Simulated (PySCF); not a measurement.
Intended: H$_{2}$S, charge +1, doublet, geometry from GFN2-xTB (a state made from the parent by changing its charge; the spin is typed, not shown lowest), M06/6-31G* in PySCF.

PySCF was given this input:
```python
from pyscf import gto, scf, dft

mol = gto.M(
    atom='''
S    -0.00036152   -0.00213359    0.10390253
H    -0.03847239    1.00861520   -0.81100328
H     0.04425671   -0.97447779   -0.85143727
''',
    basis='6-31g*',
    charge=1,
    spin=1,
    verbose=4,
)

mf = dft.UKS(mol)
mf0 = mf
mf = mf0.density_fit(auxbasis='def2-universal-jkfit')
mf0.xc = 'm06'
mf.kernel()
mf.analyze()
```

What the program printed (banner, timings and long lists left out):

```
PySCF version 2.14.0

[INPUT] verbose = 4
[INPUT] num. atoms = 3
[INPUT] num. electrons = 17
[INPUT] charge = 1
[INPUT] spin (= nelec alpha-beta = 2S) = 1
[INPUT] symmetry False subgroup None
[INPUT] Mole.unit = angstrom
[INPUT] Symbol           X                Y                Z      unit          X                Y                Z       unit  Magmom
[...]
nuclear repulsion = 12.6825325522774
number of shells = 12
number of NR pGTOs = 59
number of NR cGTOs = 22
basis = 6-31g*
ecp = {}

******** <class 'pyscf.df.df_jk.DFUKS'> ********
method = DFUKS
initial guess = minao
damping factor = 0
level_shift factor = 0
DIIS = <class 'pyscf.scf.diis.CDIIS'>
diis_start_cycle = 1
diis_space = 8
diis_damp = 0
SCF conv_tol = 1e-09
SCF conv_tol_grad = None
SCF max_cycles = 50
direct_scf = False
number electrons alpha = 9  beta = 8
XC library pyscf.dft.libxc version 7.1.2
    S. Lehtola, C. Steigemann, M. J. T. Oliveira, and M. A. L. Marques,  SoftwareX 7, 1–5 (2018)
XC functionals = LDA,VWN
    P. A. M. Dirac,  Math. Proc. Cambridge Philos. Soc. 26, 376 (1930)
    F. Bloch,  Z. Phys. 57, 545 (1929)
    S. H. Vosko, L. Wilk, and M. Nusair,  Can. J. Phys. 58, 1200 (1980)
radial grids:
    Treutler-Ahlrichs [JCP 102, 346 (1995); DOI:10.1063/1.469408] (M4) radial grids

becke partition: Becke, JCP 88, 2547 (1988); DOI:10.1063/1.454033
pruning grids: <function nwchem_prune>
grids dens level: 3
symmetrized grids: False
atomic radii adjust function: <function treutler_atomic_radii_adjust>
small_rho_cutoff = 0
Set gradient conv threshold to 3.16228e-05
tot grids = 38496
init E= -397.892038904845

cycle= 1 E= -397.56384309526  delta_E= 0.328  |g|= 0.126  |ddm|= 1.09
cycle= 2 E= -397.572799092856  delta_E= -0.00896  |g|= 0.0802  |ddm|= 0.358
cycle= 3 E= -397.57689841436  delta_E= -0.0041  |g|= 0.0129  |ddm|= 0.136
cycle= 4 E= -397.577011452936  delta_E= -0.000113  |g|= 0.00542  |ddm|= 0.0264
cycle= 5 E= -397.577034095488  delta_E= -2.26e-05  |g|= 0.000503  |ddm|= 0.00828
cycle= 6 E= -397.577034334286  delta_E= -2.39e-07  |g|= 7.53e-05  |ddm|= 0.000934
cycle= 7 E= -397.577034341635  delta_E= -7.35e-09  |g|= 7.65e-06  |ddm|= 0.000181
cycle= 8 E= -397.577034341717  delta_E= -8.18e-11  |g|= 6.71e-07  |ddm|= 2.08e-05
Extra cycle  E= -397.577034341717  delta_E= -1.71e-13  |g|= 6.26e-07  |ddm|= 2.21e-06
converged SCF energy = -397.577034341717  <S^2> = 0.75186205  2S+1 = 2.0018612
**** SCF Summaries ****
Total Energy =                        -397.577034341717422
Nuclear Repulsion Energy =              12.682532552277376
One-electron Energy =                 -569.628227599833394
Two-electron Energy =                  159.368660705838607
Two-electron Coulomb Energy =          184.048480227945134
DFT Exchange-Correlation Energy =      -24.679819522106538
**** MO energy ****
                             alpha | beta                alpha | beta
[...]
To work with the spin densities directly, `use mulliken_meta_spin()` only printing them here.

 ** Mulliken spin pop alpha/beta on meta-lowdin orthogonal AOs **
 ** Mulliken Spin Density (per AO)  **
spin_pop of  0 S 1s        0.00000
spin_pop of  0 S 2s       -0.00000
spin_pop of  0 S 3s        0.01197
spin_pop of  0 S 4s       -0.00025
spin_pop of  0 S 2px       0.00018
spin_pop of  0 S 2py      -0.00000
spin_pop of  0 S 2pz      -0.00000
spin_pop of  0 S 3px       0.99157
spin_pop of  0 S 3py       0.02359
spin_pop of  0 S 3pz       0.00703
spin_pop of  0 S 4px       0.00538
spin_pop of  0 S 4py       0.00067
spin_pop of  0 S 4pz       0.00096
spin_pop of  0 S 3dxy     -0.00000
spin_pop of  0 S 3dyz      0.00011
spin_pop of  0 S 3dz^2     0.00056
spin_pop of  0 S 3dxz      0.00116
spin_pop of  0 S 3dx2-y2   -0.00028
spin_pop of  1 H 1s       -0.02140
spin_pop of  1 H 2s        0.00008
spin_pop of  2 H 1s       -0.02140
spin_pop of  2 H 2s        0.00008
 ** Mulliken Spin Density (per atom)  **
spin density of  0 S =      1.04263
spin density of  1 H =     -0.02132
spin density of  2 H =     -0.02132
 ** Mulliken pop alpha/beta on meta-lowdin orthogonal AOs **
 ** Mulliken pop       alpha | beta **
[...]
In total             9.00000 | 8.00000
 ** Mulliken atomic charges   ( Nelec_alpha | Nelec_beta ) **
charge of  0S =      0.56595  (     8.23834      7.19571 )
charge of  1H =      0.21703  (     0.38083      0.40215 )
charge of  2H =      0.21703  (     0.38083      0.40215 )

WARN: System has nonzero charge 1; the dipole moment is origin-dependent.
Location of origin: [0. 0. 0.]

Dipole moment(X, Y, Z, Debye):  0.00627,  0.03702, -1.80300
```

### Question
Find the mistake and give the fix.

### Answer
xc was set on the first object after density_fit() had made a second one. The run ends without an error, but with the wrong result: -397.57703 Eh against -398.96323 Eh for the correct input (869.8 kcal/mol). Signs: functional in use LDA,VWN in place of m06. Mend: set xc ahead of density_fit(), or drop density_fit() and set xc on the one object, as below; the M06 energy quoted is from this input, without density fitting.
```diff
 mf = dft.UKS(mol)
-mf0 = mf
-mf = mf0.density_fit(auxbasis='def2-universal-jkfit')
-mf0.xc = 'm06'
+mf.xc = 'm06'
 mf.kernel()
```
